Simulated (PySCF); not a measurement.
## How exact exchange moves a shielding

Molecule: `[SiH2]1C(=O)C=CC1`, C4H6OSi.

Geometry:
```
atom   x (Å)   y (Å)   z (Å)
  O1   2.216   1.521  -0.462
  C2   1.208   0.883  -0.257
  C3  -0.139   1.468  -0.051
  C4  -1.146   0.604   0.179
  C5  -0.897  -0.882   0.220
 Si6   0.962  -1.043  -0.131
  H7  -0.269   2.553  -0.086
  H8  -2.167   0.969   0.345
  H9  -1.528  -1.399  -0.524
 H10  -1.193  -1.294   1.200
 H11   1.264  -1.736  -1.418
 H12   1.738  -1.667   0.978
```

GIAO shieldings (ppm, equivalent atoms averaged) in PySCF 2.14.0 with density-fitted response routines on the PBE0-D3(BJ)/def2-SVP geometry, basis pcSseg-1, gas phase, non-relativistic:

| functional | exact exchange (%) | σ(C5) |
| --- | --- | --- |
| BLYP | 0 | 160.5 |
| BP86 | 0 | 165.0 |
| PBE | 0 | 165.3 |
| B3LYP | 20 | 166.2 |
| PBE0 | 25 | 171.8 |
| BHandHLYP | 50 | 173.3 |
| HF | 100 | 183.4 |

Task: Fit each shielding as a line in the percentage of exact exchange.

Result: σ(C5) = 163.9 + 0.20 x (rms 1.9 ppm). The functionals also differ in their semilocal parts, which the line can't hold; Hartree–Fock has no correlation at all.

Task: What does the line predict for mPW1PW91 (25 %), and what does the run give?

Result: σ(C5): 168.9 predicted, 171.0 computed ppm.

Timing: 7 timed runs behind this (inputs of 12 atoms) took 4.9 to 17 s of wall time each (median 9.7 s), on one thread of Arm Neoverse V1. Of these: HF/pcSseg-1 NMR shielding, 4.9 s; mPW1PW91/pcSseg-1 NMR shielding, 9.4 s; BP86/pcSseg-1 NMR shielding, 17 s; PBE/pcSseg-1 NMR shielding, 17 s. The times give a sense of scale, and aren't a controlled comparison. The hosts were shared, so the times are rough.
